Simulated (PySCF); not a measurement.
A PySCF script (with the pyscf-properties extension) for the NMR shieldings of SMILES C(=C/C/C=C\BOB)/Br, C5H9B2BrO, on a GFN2-xTB geometry:

```python
import basis_set_exchange as bse
import numpy as np
from pyscf import gto, dft
from pyscf.prop import nmr

atoms = """
B     4.339421   -0.007026   -0.545903
O     3.074960    0.155359   -0.323981
B     1.795688    0.283708   -0.106673
C     0.788993   -0.527284   -0.998745
C    -0.516759   -0.715380   -0.813341
C    -1.331841   -0.197985    0.335424
C    -2.393222    0.723243   -0.171676
C    -3.699833    0.535661   -0.112763
Br   -4.518040   -0.980937    0.681527
H     4.886984    0.685717   -1.330236
H     4.932916   -0.840527    0.043595
H     1.449537    1.031126    0.741122
H     1.218812   -0.999019   -1.877465
H    -1.093988   -1.291016   -1.529993
H    -0.689546    0.337658    1.034200
H    -1.792572   -1.042504    0.854549
H    -2.035585    1.623346   -0.654678
H    -4.424682    1.232177   -0.501377
"""
names = dict.fromkeys(["B", "O", "C", "Br", "H"], "pcSseg-1")
basis = {el: gto.basis.parse(bse.get_basis(n, elements=[el], fmt="nwchem")) for el, n in names.items()}
mol = gto.M(atom=atoms, basis=basis, charge=0, verbose=0)
mf = dft.RKS(mol, xc="PBE0")
mf.grids.level = 2
mf.grids.alignment = dft.numint.BLKSIZE   # the property module wants whole blocks of grid points
mf.conv_tol = 1e-9
mf.kernel()

calc = nmr.RKS(mf)   # GIAO
C = mf.mo_coeff
Co = C[:, mf.mo_occ > 0]
resp = mf.gen_response(singlet=True, hermi=2)
def vind(x):   # induced exchange potential for any number of trial vectors
    d = np.einsum("pi,xij,qj->xpq", C, 2 * x.reshape(-1, C.shape[1], Co.shape[1]), Co, optimize=True)
    return np.einsum("xpq,pi,qj->xij", resp(d - d.transpose(0, 2, 1)), C, Co, optimize=True).ravel()
mo1, _ = nmr.rhf.solve_mo1(calc, with_cphf=vind)
sigma = calc.kernel(mo1)
for i, s in enumerate(sigma):   # ppm
    w = np.linalg.eigvalsh((s + s.T) / 2)
    print("%2d %-2s iso %8.1f  s11 %8.1f  s22 %8.1f  s33 %8.1f" % (i, mol.atom_pure_symbol(i), w.mean(), *w))
```

Problem. Give the expected output.

Solution. 
```
 0 B  iso     60.4  s11     15.3  s22     54.8  s33    111.2
 1 O  iso     18.4  s11   -122.0  s22     56.9  s33    120.1
 2 B  iso     67.1  s11     32.2  s22     60.5  s33    108.5
 3 C  iso     47.4  s11    -59.3  s22     47.1  s33    154.5
 4 C  iso     22.2  s11   -107.3  s22     25.0  s33    149.1
 5 C  iso    149.3  s11    127.8  s22    154.4  s33    165.5
 6 C  iso     44.7  s11    -73.3  s22     60.7  s33    146.5
 7 C  iso     56.1  s11    -35.7  s22     83.9  s33    120.3
 8 Br iso   2175.2  s11   1580.4  s22   2160.7  s33   2784.5
 9 H  iso     26.2  s11     25.8  s22     26.2  s33     26.7
10 H  iso     26.2  s11     25.8  s22     26.2  s33     26.7
11 H  iso     25.9  s11     23.7  s22     25.0  s33     28.9
12 H  iso     25.7  s11     23.1  s22     24.9  s33     29.2
13 H  iso     24.9  s11     21.2  s22     23.3  s33     30.1
14 H  iso     27.9  s11     23.6  s22     26.9  s33     33.3
15 H  iso     27.9  s11     22.6  s22     27.8  s33     33.3
16 H  iso     25.5  s11     23.1  s22     24.9  s33     28.6
17 H  iso     25.3  s11     19.9  s22     26.1  s33     29.9
```

These numbers come from an equivalent density-fitted implementation of the same equations, which agrees with the script to about 0.01 ppm for H and up to a few tenths of a ppm for heavy atoms, so last digits may differ.

Relativistic effects, spin–orbit coupling among them, are left out; they matter for Br and for the light atoms bonded to it.

Size and cost of the density-fitted run: 222 basis functions, 84 s wall time on 1 thread of an Arm Neoverse N1, shared host; peak memory 1.1 GiB.
